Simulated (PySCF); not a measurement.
**A run with a changed setting**

The sound run of [Gd(C6H6)2]3+ (singlet in the valence; each metal's 4f electrons, 7 of them, lie in its core potential, out of spins and levels) uses PySCF 2.14.0, RKS BP86, Gd lcecp-1-SVP with ECP53, C def2-SVP, H def2-SVP; non-relativistic Hamiltonian with scalar-relativistic core potentials where named; density fitting; no spin-orbit coupling, grid (50, 194), threshold 1e-8 and 55 cycles at the relaxed geometry:
```xyz
25

Gd    0.1208    0.6616    0.0002
C     1.3427    0.2011    2.5063
C     0.3261    1.1581    2.7849
C    -1.0413    0.8233    2.5762
C    -1.3926   -0.4666    2.0876
C    -0.3760   -1.4239    1.8119
C     0.9925   -1.0883    2.0170
H     2.4019    0.4453    2.7130
H     0.5958    2.1439    3.2085
H    -1.8338    1.5503    2.8364
H    -2.4577   -0.7421    1.9773
H    -0.6524   -2.4462    1.4972
H     1.7796   -1.8471    1.8538
C     1.3520   -0.4960   -2.2571
C     0.3581   -1.4301   -1.8544
C    -1.0188   -1.0654   -1.8935
C    -1.3985    0.2313   -2.3374
C    -0.4033    1.1665   -2.7408
C     0.9715    0.8026   -2.7006
H     2.4171   -0.7937   -2.2745
H     0.6510   -2.4570   -1.5709
H    -1.7960   -1.8086   -1.6387
H    -2.4692    0.4981   -2.4153
H    -0.7019    2.1585   -3.1295
H     1.7417    1.5122   -3.0577
```
This run, with dm0 from free metal ions and neutral atoms, differs:

```python
mol = gto.M(atom='''
Gd     0.12078     0.66165     0.00016
C      1.34270     0.20115     2.50635
C      0.32615     1.15806     2.78486
C     -1.04131     0.82327     2.57625
C     -1.39263    -0.46663     2.08760
C     -0.37604    -1.42392     1.81186
C      0.99248    -1.08830     2.01699
H      2.40190     0.44533     2.71303
H      0.59575     2.14390     3.20851
H     -0.15394     0.78656     0.39881
H     -2.45769    -0.74209     1.97732
H     -0.65241    -2.44617     1.49717
H      1.77964    -1.84711     1.85385
C      1.35201    -0.49597    -2.25708
C      0.35808    -1.43005    -1.85436
C     -1.01881    -1.06542    -1.89345
C     -1.39852     0.23129    -2.33739
C     -0.40330     1.16652    -2.74076
C      0.97147     0.80264    -2.70062
H      2.41708    -0.79368    -2.27451
H      0.65103    -2.45703    -1.57090
H     -1.79600    -1.80857    -1.63869
H     -2.46924     0.49810    -2.41534
H     -0.70187     2.15847    -3.12948
H      1.74174     1.51215    -3.05774''',
    basis={'Gd': 'lcecp-1-SVP', 'C': 'def2-SVP', 'H': 'def2-SVP'},
    ecp={'Gd': 'lcecp-1-SVP'},
    charge=3, spin=0)
mf = dft.RKS(mol, xc='B88,P86')
mf.grids.atom_grid = (50, 194)  # f atoms: unpruned, at least (60, 302)
mf = mf.density_fit()  # fitting sets: Gd AutoAux, C def2-universal-JKFIT, H def2-universal-JKFIT
mf.conv_tol = 1e-08; mf.max_cycle = 81
mf.kernel(dm0)
```

What was changed, and how did it end?

One atom was put far too close to the first. The SCF did not converge. The cycle limit differs too. These settings are unsound on purpose: the numbers aren't the compound's.
```
init E= -488.916053060668
cycle= 1 E= -493.347477134736  delta_E= -4.43  |g|= 1.57  |ddm|= 10.2
cycle= 2 E= -477.428319670091  delta_E= 15.9  |g|= 5.93  |ddm|= 10.7
cycle= 3 E= -493.399003779985  delta_E=  -16  |g|= 1.47  |ddm|= 10.3
cycle= 4 E= -492.78022240273  delta_E= 0.619  |g|= 1.84  |ddm|=  6.4
cycle= 5 E= -493.764745202485  delta_E= -0.985  |g|= 0.933  |ddm|= 2.46
...
cycle= 21 E= -494.171831893271  delta_E= -1.43e-07  |g|= 0.000181  |ddm|= 0.0012
cycle= 22 E= -494.171831904983  delta_E= -1.17e-08  |g|= 6.3e-05  |ddm|= 0.00042
cycle= 23 E= -494.17183190609  delta_E= -1.11e-09  |g|= 3.21e-05  |ddm|= 0.000289
Extra cycle  E= -494.17183072685  delta_E= 1.18e-06  |g|= 0.0017  |ddm|= 0.00568
SCF not converged.
```

Run from Python with OMP_NUM_THREADS=8; the lines above give its settings.
It took 21 s on 8 threads of Arm Neoverse V1, with other jobs on the host.

No frequency check is given that shows the relaxed geometry to be a minimum, and it was reached by following one of several unstable modes of a saddle point. An lcecp potential fixes the number of 4f electrons, so in runs with it no electron can move into or out of that shell.
